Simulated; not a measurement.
Calculated with an electronic-structure code (gas phase, PBE0-D4/def2-TZVP geometries, no zero-point term in ΔE). CBS: MP2 limit from def2 TZ/QZ plus the TZ coupled-cluster correction, frozen cores. Functionals use def2-TZVPP. B3LYP here is the variant with VWN-RPA as its local correlation; programs differ in this. HSE06 is defined as in plane-wave codes. Scalar relativity is left out up to krypton. One conformer a species, not always the lowest.

`C[S][ZnH]` → `S[CH2][ZnH]`  (isomerisation)

| level | ΔE (kcal/mol) | difference from CCSD(T)/CBS |
| --- | --- | --- |
| PBE-D4 | 24.2 | -0.9 |
| revPBE-D4 | 24.1 | -1.0 |
| r2SCAN0-D4 | 26.0 | 0.9 |
| CAM-B3LYP-D4 | 24.9 | -0.2 |
| ωB97X-V | 25.0 | -0.1 |
| ωB97M-V | 24.7 | -0.4 |
| PBE | 24.3 | -0.8 |
| r2SCAN | 25.3 | 0.2 |
| PBE0 | 25.3 | 0.2 |
| B3LYP | 25.3 | 0.2 |
| HSE06 | 25.3 | 0.2 |
| BHLYP | 26.6 | 1.5 |
| RPA@PBE/def2-TZVPP | 22.4 | -2.7 |
| HF/def2-SVP | 28.4 | 3.3 |
| HF/def2-TZVPP | 28.8 | 3.7 |
| SCS-MP2/def2-TZVPP | 24.3 | -0.8 |
| CCSD(T)/CBS | 25.1 | 0 |

Largest T1 diagnostic among the species: 0.014.

At CCSD(T), def2-SVP lies −1.2 kcal/mol from the extrapolated value and def2-TZVPP −1.1 kcal/mol. From PBE to PBE0 (25 % exact exchange), in def2-TZVPP and without D4, ΔE moves by +1.0 kcal/mol.

Wall times of runs on species here (7 atoms): revPBE-D4/def2-TZVPP single point (2 runs), 1 to 2.7 s each; PBE0-D4/def2-TZVP vibrational analysis (2 runs), 43 s to 1.9 min each. They ran on 2 to 4 threads of Arm Neoverse V1 or Arm Neoverse V2. The hosts were shared with other jobs. The program was a development build.
